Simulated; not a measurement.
Harmonic frequencies (cm⁻¹) at PBE0-D4/def2-TZVP from the program: 82, 119, 176, 197, 209, 238, 265, 303, 629, 691, 733, 748, 812, 816, 912, 928, 1275, 1449, 1450, 3079, 3176, 3179, 3891, 3892.

Each molecule was computed in one conformer, which needn't be the lowest.

Task: Which molecule is it?
A. `C[S][GeH2][Cl]`
B. `C[O][GeH]([OH])[Cl]`
C. `C[Se][GeH3]`
D. `[CH3][Ge]([OH])([OH])[F]`

Result: D.

Wall-clock times of runs on species here: PBE0-D4/def2-TZVP vibrational analysis (4 runs), 91 s to 3.1 min each. They ran on 4 threads of various Arm Neoverse and Intel Xeon processors (where recorded). Some shared hosts; development build.
